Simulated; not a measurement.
Values are calculated unless marked as measured or tabulated.
Question: The mean radii <r> (bohr) of the occupied orbitals of an atom or ion are listed with their occupations. Code: a radial shooting solver on a logarithmic mesh with Libxc functionals. Model: Dirac Kohn-Sham, relativistic LDA (MacDonald-Vosko exchange, VWN5 correlation), spin-unpolarised, spherical densities, finite nucleus; Fermi nuclear charge, rms radius of each element as measured or else 0.836 A^(1/3) + 0.57 fm.

| orbital | occ. | <r> |
|---|---|---|
| 1s1/2 | 2 | 0.01077 |
| 2s1/2 | 2 | 0.04421 |
| 2p1/2 | 2 | 0.03480 |
| 2p3/2 | 4 | 0.04722 |
| 3s1/2 | 2 | 0.1163 |
| 3p1/2 | 2 | 0.1080 |
| 3p3/2 | 4 | 0.1301 |
| 3d3/2 | 4 | 0.1111 |
| 3d5/2 | 6 | 0.1173 |
| 4s1/2 | 2 | 0.2495 |
| 4p1/2 | 2 | 0.2454 |
| 4p3/2 | 4 | 0.2864 |
| 4d3/2 | 4 | 0.2781 |
| 4d5/2 | 6 | 0.2893 |
| 4f5/2 | 6 | 0.2688 |
| 4f7/2 | 8 | 0.2741 |
| 5s1/2 | 2 | 0.4944 |
| 5p1/2 | 2 | 0.5037 |
| 5p3/2 | 4 | 0.5813 |
| 5d3/2 | 4 | 0.6135 |
| 5d5/2 | 6 | 0.6360 |
| 6s1/2 | 2 | 0.9505 |
| 5f5/2 | 6 | 0.7148 |
| 6p1/2 | 2 | 0.9948 |
| 6p3/2 | 4 | 1.129 |

Name the element and its charge. Open shells, if any, fill j = l - 1/2 first.

Answer: Z = 107, bohrium, charge +15: Bh15+ in [Rn] 5f6. The 1s radius gives Z: for a bare nucleus <r> = (2 gamma + 1)/(2Z) with gamma = sqrt(1 - (Z/c)^2), 0.01051 bohr for Z = 107, and screening makes it slightly larger (0.01077 here). The occupations add up to 92, and the charge is Z minus that.

Time and hardware: the calculation behind this needed 0.18 s (wall time) on one thread (processor not recorded).
